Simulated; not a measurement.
Species: neutral curium. Configuration: [Rn] 5f7 6d1 7s2.

All-electron calculation, non-relativistic Kohn-Sham, TPSS, spin-polarised, spherical densities, point nucleus; open shells are filled with parallel spins first (spin-orbit coupling, left out, can overturn this in heavy ions); meta-GGA in the generalised Kohn-Sham scheme; relativity is left out, which matters for an element this heavy. Program: a radial shooting solver on a logarithmic mesh with Libxc functionals.

Energy parts (hartree):
part                       energy
total                 -28396.5705
kinetic                28391.1171
electron-nucleus      -67359.1308
Hartree                11037.7342
exchange-correlation    -466.2910

Orbitals (lengths in bohr, moments of r in powers of bohr; r(max) is where P^2 peaks; r(90%) holds 90 % of the orbital's charge):
orbital,occ.,eigenvalue (hartree),r(max),r(90%)
1s up,1,-4035.189,0.01046,0.0280
1s down,1,-4035.189,0.01046,0.0280
2s up,1,-705.8989,0.05649,0.101
2s down,1,-705.8969,0.05649,0.101
2p up,3,-683.7949,0.04371,0.0893
2p down,3,-683.7937,0.04371,0.0893
3s up,1,-180.4708,0.1523,0.237
3s down,1,-180.4279,0.1522,0.237
3p up,3,-169.5865,0.1425,0.230
3p down,3,-169.5474,0.1425,0.230
3d up,5,-149.3225,0.1110,0.206
3d down,5,-149.2936,0.1110,0.206
4s up,1,-46.63669,0.3301,0.491
4s down,1,-46.62616,0.3302,0.491
4p up,3,-41.53095,0.3264,0.495
4p down,3,-41.51789,0.3265,0.494
4d up,5,-32.01814,0.3134,0.499
4d down,5,-31.99848,0.3134,0.499
4f up,7,-18.80427,0.2638,0.495
4f down,7,-18.76829,0.2639,0.495
5s up,1,-10.32466,0.6724,0.993
5s down,1,-10.18229,0.6707,0.990
5p up,3,-8.29877,0.6907,1.04
5p down,3,-8.14543,0.6885,1.04
5d up,5,-4.73176,0.7350,1.17
5d down,5,-4.55781,0.7313,1.17
5f up,7,-0.61081,0.8737,1.74
5f down,0,-0.43140,0.8727,1.81
6s up,1,-1.51119,1.434,2.24
6s down,1,-1.39261,1.450,2.28
6p up,3,-0.93933,1.564,2.54
6p down,3,-0.84076,1.585,2.61
6d up,1,-0.15350,2.082,4.33
6d down,0,-0.10381,2.180,4.91
7s up,1,-0.13754,3.872,6.50
7s down,1,-0.11935,4.079,6.85

The highest occupied level is 7s down at -3.248 eV. The configuration is held as typed, so some empty levels lie below it. Virial ratio -V/T = 2.00019. Spin moment in Bohr magnetons: 8. The electron density at the nucleus is 6.397e+05 e/bohr^3.

Cost: the calculation behind this took 0.34 s of wall time on one thread (processor not recorded).
